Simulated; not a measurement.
One change: `C[N](C)[Sn][F]` becomes `CN(C)[SiH2]S`.

PBE0-D4/def2-TZVP geometries, multiplicity 1. Each molecule was computed in one conformer, which needn't be the lowest.

Elements past krypton have def2 core potentials.

```json
{"property": "LUMO energy (PBE0/def2-TZVPP) / eV", "`C[N](C)[Sn][F]`": "-1.87"}
{"property": "HOMO energy (B3LYP/def2-TZVPP) / eV", "`C[N](C)[Sn][F]`": "-6.33"}
{"property": "HOMO energy (PBE0/def2-TZVPP) / eV", "`C[N](C)[Sn][F]`": "-6.52"}
{"property": "size of the dipole moment (PBE/def2-TZVPP) / D", "`C[N](C)[Sn][F]`": "2.75"}
{"property": "LUMO energy (PBE/def2-TZVPP) / eV", "`C[N](C)[Sn][F]`": "-2.49"}
{"property": "LUMO energy (ωB97M-V/def2-TZVPP) / eV", "`C[N](C)[Sn][F]`": "-0.22"}
```

Give the same properties after the change, and the shifts. (Estimate.)

The calculation gave: 
```
                                      property  `CN(C)[SiH2]S`  shift
            LUMO energy (PBE0/def2-TZVPP) / eV            0.39   2.26
           HOMO energy (B3LYP/def2-TZVPP) / eV           -6.36  -0.03
            HOMO energy (PBE0/def2-TZVPP) / eV           -6.57  -0.05
size of the dipole moment (PBE/def2-TZVPP) / D            1.95  -0.80
             LUMO energy (PBE/def2-TZVPP) / eV           -0.47   2.02
         LUMO energy (ωB97M-V/def2-TZVPP) / eV            2.02   2.24
```

With PBE0 the HOMO falls by 0.05 eV and the LUMO rises by 2.26 eV, so the gap widens by about 2.31 eV. PBE moves the HOMO by 0.06 eV and ωB97M-V by -0.10 eV. Dipoles are sizes alone; their direction can turn.

B3LYP here is the variant with VWN-RPA as its local correlation; programs differ in this.

Positive LUMOs are unbound, so they and the gaps depend on the basis.

Wall-clock times of runs on species here (11 to 14 atoms): PBE0-D4/def2-TZVPP single point (2 runs), 3.7 to 4 s each; B97M-V/def2-TZVPP single point, 11 s; wB97M-V/def2-TZVPP single point (2 runs), 14 to 16 s each; PBE0-D4/def2-TZVP relaxation (2 runs), 28 to 31 s each; PBE0-D4/def2-TZVP vibrational analysis, 3.2 min. They ran on 4 threads of Arm Neoverse V1 or Arm Neoverse V2. The hosts were shared, and the program was a development build.
